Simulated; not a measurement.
Reaction (substitution at a C–Al bond): `N=[CH][AlH][NH2]` + `OCF` → `N=COCF` + `[NH2][AlH2]`

Gas-phase electronic energies from the program, PBE0-D4/def2-TZVP geometries. CCSD(T)/CBS is the MP2 limit (def2-TZVPP, def2-QZVPP) plus CCSD(T) − MP2 in def2-TZVPP, frozen cores. This one scheme is used for every species. Functionals use def2-TZVPP. B3LYP here is the variant with VWN-RPA as its local correlation; programs differ in this. One conformer a species, not always the lowest.

(1) Is it downhill or uphill in electronic energy at CCSD(T)/CBS, and by how much? (Estimate.)

(2) What do these levels give: revPBE-D4, PBE0-D4, B3LYP-D4, ωB97X-V, ωB97M-V, PBE, PBE0, BHLYP, LC-ωPBE, CCSD(T)/def2-SVP, MP2/def2-TZVPP, MP2/def2-QZVPP? (Best estimate.)

Largest T1 diagnostic among the species: 0.013.

## Answers

(1) The calculation gave: Uphill: ΔE = +25.7 kJ/mol.

(2) The calculation gave: revPBE-D4 13.2, PBE0-D4 14.4, B3LYP-D4 17.3, ωB97X-V 13.8, ωB97M-V 19.0, PBE 14.4, PBE0 14.9, BHLYP 16.5, LC-ωPBE 15.6, CCSD(T)/def2-SVP 10.8, MP2/def2-TZVPP 21.1, MP2/def2-QZVPP 23.6 kJ/mol.

At CCSD(T), def2-SVP lies −15.0 kJ/mol from the extrapolated value and def2-TZVPP −4.3 kJ/mol. In def2-TZVPP, CCSD(T) changes the Hartree–Fock value by +7.8 kJ/mol (the triples alone add −1.2 kJ/mol) and MP2 changes it by +7.4 kJ/mol.

Wall times of runs on species here (6 to 9 atoms): CCSD(T)/def2-SVP single point (4 runs), 0.6 to 6 s each; LC-wPBE/def2-TZVPP single point (3 runs), 2 to 2.9 s each; PBE0-D4/def2-TZVP relaxation (4 runs), 6.5 to 32 s each; CCSD(T)/def2-QZVPP single point, 77 s. They ran on 2 threads of Arm Neoverse V1 or Arm Neoverse V2 (where recorded). Some hosts were shared, so the times are rough. The program was a development build.
